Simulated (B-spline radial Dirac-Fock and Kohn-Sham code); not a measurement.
Z = 109 (meitnerium), transition energy 2000 keV. Method: a Dirac-Hartree-Slater potential of the neutral atom with a Latter tail (no hole, which puts coefficients of high multipoles low close above an edge), finite nucleus with surface currents. Computed with an atomic code on a B-spline grid. Subshells that would emit electrons below 1 keV are left out, and so is internal pair formation.

Q: A pure transition shows α(K) = 0.0181, L1/L2 = 4.96 and L1/L3 = 394. What is its multipolarity?
A. M3
B. M4
C. E2
D. M1
E. E3
F. E1
G. E4
H. M2

A: D. For comparison, α(K), L1/L2, L1/L3 are E1 0.00192, 6.67, 33.5; E2 0.00618, 2.85, 53.5; E3 0.0127, 1.86, 56.1; E4 0.0210, 1.44, 48.2; M2 0.0418, 4.62, 231; M3 0.0594, 3.82, 75.4; M4 0.0796, 3.21, 32.2.
